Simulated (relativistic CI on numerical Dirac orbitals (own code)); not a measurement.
**Electric-dipole transitions in Cm⁷³⁺**

These numbers are calculated, not measured: Dirac-Coulomb-Breit CI, orbitals from a KLI potential per configuration, model QED (radiative potential, 1s self-energy scaled to tabulated hydrogen-like ionisation energies), unscaled Slater integrals (own radial code, finite nucleus).

CI space (outside the closed core [Ne]): 3s2 3p6 3d5, 3s2 3p5 3d6, 3s2 3p4 3d7, 3s 3p6 3d6, 3p6 3d7, 3s 3p5 3d7, 3s2 3p6 3d4 4s, 3s2 3p6 3d4 4p, 3s2 3p4 3d6 4s, 3s2 3p6 3d4 4d, 3s2 3p4 3d6 4p, 3s2 3p5 3d5 4s, 3s2 3p6 3d4 4f, 3s2 3p5 3d5 4p, 3s 3p5 3d6 4s, 3s2 3p6 3d3 4s2, 3s 3p5 3d6 4p, 3s2 3p6 3d3 4s 4p, 3s 3p6 3d5 4s, 3s2 3p5 3d4 4s2. Levels of other configurations are missing.

```
λ vac (nm)                      Lower                       Upper   A (s⁻¹)        gf  Branching (%)
   0.71783   3s2 3p6 3d5 4G_11/2 [12]   3s2 3p5 3d6 2G°_9/2 [278]  1.86e+13  1.43e+00           37.9
   0.72240   3s2 3p6 3d5 2I_13/2 [15]  3s2 3p5 3d6 2H°_11/2 [275]  3.66e+13  3.43e+00           64.0
   0.72618  3s2 3p5 3d6 4I°_15/2 [52]   3s2 3p4 3d7 4H_13/2 [348]  4.58e+13  5.07e+00           70.7
   0.72631     3s2 3p6 3d5 6S_5/2 [2]   3s2 3p5 3d6 4D°_7/2 [233]  1.23e+13  7.79e-01           26.4
   0.72736    3s2 3p6 3d5 2H_11/2 [4]   3s2 3p5 3d6 2G°_9/2 [236]  3.24e+13  2.57e+00           63.6
   0.72823   3s2 3p6 3d5 2H_11/2 [36]  3s2 3p5 3d6 2H°_11/2 [306]  3.34e+13  3.19e+00           75.9
   0.73153     3s2 3p6 3d5 2G_9/2 [6]   3s2 3p5 3d6 2G°_9/2 [236]  1.41e+13  1.13e+00           27.7
   0.73241     3s2 3p6 3d5 2F_7/2 [8]   3s2 3p5 3d6 2D°_5/2 [241]  2.87e+13  1.38e+00           57.6
   0.73261     3s2 3p6 3d5 4G_7/2 [3]   3s2 3p5 3d6 4D°_7/2 [233]  1.43e+13  9.21e-01           30.7
   0.74094   3s2 3p6 3d5 2I_13/2 [15]  3s2 3p5 3d6 2I°_13/2 [263]  1.77e+13  2.04e+00           79.6
   0.78409  3s2 3p5 3d6 4G°_11/2 [28]     3s 3p6 3d6 4F_9/2 [286]  3.21e+13  2.96e+00           62.6
    1.6260     3s2 3p6 3d5 4G_7/2 [3]    3s2 3p5 3d6 2D°_5/2 [82]  4.61e+12  1.10e+00           78.0
    1.6262    3s2 3p6 3d5 2H_11/2 [4]    3s2 3p5 3d6 2G°_9/2 [83]  3.73e+12  1.48e+00           63.9
    1.6309     3s2 3p6 3d5 2G_9/2 [6]    3s2 3p5 3d6 2F°_7/2 [84]  5.27e+12  1.68e+00           90.7
    1.6317   3s2 3p6 3d5 4G_11/2 [12]   3s2 3p5 3d6 2H°_9/2 [121]  3.72e+12  1.48e+00           68.4
    1.6386   3s2 3p6 3d5 2I_13/2 [15]  3s2 3p5 3d6 2H°_11/2 [125]  5.15e+12  2.49e+00           87.0
    1.6401     3s2 3p6 3d5 2D_5/2 [1]    3s2 3p5 3d6 2P°_3/2 [43]  4.91e+12  7.92e-01           98.7
    1.6432     3s2 3p6 3d5 2D_5/2 [1]    3s2 3p5 3d6 2D°_5/2 [41]  5.67e+12  1.38e+00           98.8
    1.6676    3s2 3p6 3d5 2H_11/2 [4]   3s2 3p5 3d6 2H°_11/2 [74]  4.38e+12  2.19e+00           95.5
    1.6902     3s2 3p6 3d5 2G_9/2 [6]    3s2 3p5 3d6 2G°_9/2 [73]  2.29e+12  9.79e-01           55.9
```

Terms are leading LS components. Brackets give the number of a level in order of energy, since labels repeat. The list gives strong lines, with weight on those to low levels, without lines whose two gauges differ by over a factor of 2.5, among the lowest 400 of 9879 levels, so that lines to higher ones, which can be the strongest, are missing. Levels whose partners in the same complex of configurations lie outside the list can be far off, and so can their lines. Rates are taken at the computed energies, electric ones in the length gauge.

At this charge energies of transitions that change n are usually good to better than 1 %, and those within a shell (Δn = 0) to a few per cent.

LS names give the leading component of a level, which can be under half, so a name can repeat, a term be missing and a line seem to break the LS rules.

The run behind this took 17 s of wall time on one thread (processor not recorded).
